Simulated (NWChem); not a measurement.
|  | SMILES | formula | geometry optimised at |
|---|---|---|---|
| A | B(O[SiH3])(O)O | BSiH5O3 | PBE0/def2-SVP |
| B | BOC(C)=O | C2H5BO2 | B3LYP/6-31G* (spherical d) |
| C | N[Si@@H](Cl)CF | CH5ClFNSi | PBE0/def2-SVP |
| D | C=C([SiH3])[SiH3] | C2H8Si2 | PBE0/def2-SVP |

Problem. Rank by dipole moment, lowest first, as NWChem gives it at PW6B95/def2-SVP. Flexible species stand in one conformer each, which need not be the lowest.

Solution. D (0.84 D), C (1.63 D), B (2.24 D), A (3.14 D)
